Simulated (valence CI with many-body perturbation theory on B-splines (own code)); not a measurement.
**Which ion has this spectrum?**

A relativistic CI+MBPT calculation for an atom or ion with 71 electrons gives these levels (cm⁻¹):

```
   J  Parity       E     g
 3/2    even       0  0.73
 5/2    even  147895  1.06
 3/2    even  159682  1.18
 7/2    even  170638  1.04
 9/2    even  171131  1.04
 1/2    even  171339  1.82
 5/2    even  219841  1.24
 7/2    even  315327  1.13
 9/2    even  326361  1.14
 3/2    even  334773  1.12
 1/2    even  340978  1.52
 5/2    even  342868  1.31
11/2    even  346858  1.09
 5/2    even  362709  1.09
```

The energies are calculated, and their last digits are not significant.

(1) Which is it?
A. Es28+
B. Rf33+
C. Lr32+
D. Md30+

Results:

(1) D. Md30+, ground level (5d3/2^3) J=3/2.

The calculation behind this took 56 s of wall time on one thread of Intel Xeon 6975P-C (Granite Rapids). The host was shared with other jobs.
